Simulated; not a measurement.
```yaml
crystal:
  periodic: [false, false, false]
  atoms:
    - {symbol: C, position_ang: [-1.687152, 0.684007, -0.715952]}
    - {symbol: C, position_ang: [-0.233114, 1.082588, -0.490781]}
    - {symbol: In, position_ang: [0.942115, -0.450968, 0.425923]}
    - {symbol: O, position_ang: [1.112485, -0.697415, 2.397360]}
    - {symbol: O, position_ang: [1.971086, -1.825965, -0.587363]}
    - {symbol: H, position_ang: [-2.243098, 1.502028, -1.184700]}
    - {symbol: H, position_ang: [-2.196394, 0.443425, 0.220066]}
    - {symbol: H, position_ang: [-1.777714, -0.184293, -1.372655]}
    - {symbol: H, position_ang: [-0.161988, 1.959020, 0.156189]}
    - {symbol: H, position_ang: [0.257259, 1.330158, -1.434116]}
    - {symbol: H, position_ang: [1.661810, -1.443822, 2.646426]}
    - {symbol: H, position_ang: [2.431502, -2.453864, -0.026398]}
basis:
  gaussian: {orbitals: def2-TZVPP}
magnetization: {spin_polarized: true, initial_magnetization: 1}
hamiltonian: {xc: {name: PBE-QIDH}}
output: {forces: true}
```

```sh
$ dft run in.yaml --threads 4 --pin off --events-out ev --progress --plain --max-ram 10444MiB
```

(1) How does the program answer? (Estimate.)

Results:

(1) The program gave: The program refused the input.
```
Error: a molecule whose nuclei and cores have a total charge of 56 cannot have a net charge of 0 together with 1 unpaired electrons
```
